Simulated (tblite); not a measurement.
C8H7S (doublet state).
Atom-mapped SMILES: `[CH2:1]=[CH:2][c:3]1[cH:4][cH:5][cH:6][cH:7][c:8]1[S:9]` (hydrogens: H10, H11 on C1; H12 on C2; H13 on C4; H14 on C5; H15 on C6; H16 on C7)
Bond orders are those of one Lewis drawing.

Computed with GFN2-xTB (tblite), gas phase: L-BFGS steps from a force-field or distance-geometry start until the largest atomic force falls under 0.01 eV/Å.

Step 25: E = -649.4938 eV
```
atom  x, y, z in Å  |  force x, y, z in eV/Å
C1      2.7025   -0.5154    0.5989   -0.009  -0.022   0.017
C2      1.8698   -0.0933   -0.3456   -0.001   0.010  -0.007
C3      0.4244   -0.0097   -0.2003    0.021   0.050  -0.017
C4     -0.2886   -0.8761    0.6247    0.016   0.038  -0.031
C5     -1.6610   -0.7790    0.7497   -0.004  -0.017  -0.008
C6     -2.3616    0.2010    0.0530   -0.005   0.013  -0.017
C7     -1.6859    1.0758   -0.7643    0.026   0.012  -0.012
C8     -0.2949    0.9830   -0.9095    0.007   0.003  -0.012
S9      0.5007    2.1182   -1.9250    0.000  -0.020  -0.002
H10     2.3488   -0.8291    1.5660    0.015  -0.023   0.047
H11     3.7682   -0.5375    0.4506   -0.015  -0.008  -0.031
H12     2.2618    0.2674   -1.2886   -0.010   0.021   0.014
H13     0.2449   -1.6495    1.1564    0.001  -0.001  -0.004
H14    -2.1920   -1.4717    1.3835   -0.024  -0.018   0.033
H15    -3.4338    0.2776    0.1470   -0.019  -0.019   0.029
H16    -2.2108    1.8473   -1.3079    0.000  -0.020   0.000
```

Step 26: E = -649.4943 eV
```
atom  x, y, z in Å  |  force x, y, z in eV/Å
C1      2.7034   -0.5183    0.5986   -0.016  -0.013   0.006
C2      1.8705   -0.0928   -0.3446   -0.012   0.024   0.003
C3      0.4244   -0.0095   -0.1999    0.020   0.038  -0.036
C4     -0.2901   -0.8752    0.6244    0.033   0.034  -0.017
C5     -1.6624   -0.7785    0.7511    0.004  -0.008  -0.018
C6     -2.3624    0.2010    0.0527   -0.003   0.014  -0.012
C7     -1.6863    1.0750   -0.7654    0.027   0.005  -0.021
C8     -0.2955    0.9811   -0.9116    0.015   0.011   0.005
S9      0.4994    2.1167   -1.9263    0.004  -0.014  -0.011
H10     2.3503   -0.8401    1.5637    0.021  -0.018   0.034
H11     3.7694   -0.5333    0.4500   -0.022  -0.019  -0.024
H12     2.2634    0.2758   -1.2848   -0.018   0.012   0.029
H13     0.2442   -1.6470    1.1568    0.003  -0.015   0.006
H14    -2.1926   -1.4699    1.3874   -0.019  -0.010   0.021
H15    -3.4343    0.2774    0.1477   -0.029  -0.012   0.025
H16    -2.2092    1.8466   -1.3112   -0.008  -0.029   0.010
```

Question: Estimate the geometry and energy of step 27. (The exact step hangs on the optimiser's Hessian estimate; all steps are aligned on step 26, rigid shifts and turns removed.)

Answer: E = -649.4947 eV, largest force 0.041 eV/Å
```
atom  x, y, z in Å  |  force x, y, z in eV/Å
C1      2.7039   -0.5209    0.5988   -0.019  -0.004  -0.002
C2      1.8709   -0.0921   -0.3434   -0.014   0.032   0.016
C3      0.4248   -0.0085   -0.2002    0.008   0.008  -0.029
C4     -0.2909   -0.8739    0.6238    0.029   0.024  -0.003
C5     -1.6635   -0.7783    0.7517    0.019  -0.003  -0.019
C6     -2.3631    0.2010    0.0523   -0.005   0.012  -0.006
C7     -1.6864    1.0744   -0.7665    0.018  -0.011  -0.017
C8     -0.2957    0.9801   -0.9133    0.010   0.019   0.015
S9      0.4986    2.1155   -1.9279    0.010  -0.004  -0.022
H10     2.3522   -0.8487    1.5628    0.024  -0.011   0.015
H11     3.7699   -0.5306    0.4488   -0.026  -0.028  -0.016
H12     2.2645    0.2823   -1.2813   -0.018   0.007   0.034
H13     0.2437   -1.6450    1.1567    0.005  -0.019   0.009
H14    -2.1934   -1.4688    1.3908   -0.003   0.008  -0.003
H15    -3.4351    0.2767    0.1490   -0.022  -0.004   0.016
H16    -2.2080    1.8457   -1.3137   -0.016  -0.028   0.011
```

The energy changes by -0.0004 eV. The first-order estimate −F·Δx gives -0.0005 eV and the mean of the old and new forces, exact on a quadratic surface, -0.0004 eV. The step makes an angle of 74° with the force vector and moves no atom by more than 0.009 Å.

The cost below is that of the whole relaxation. The run took 0.57 s of wall time on an Arm Neoverse V1 with one thread, shared host.
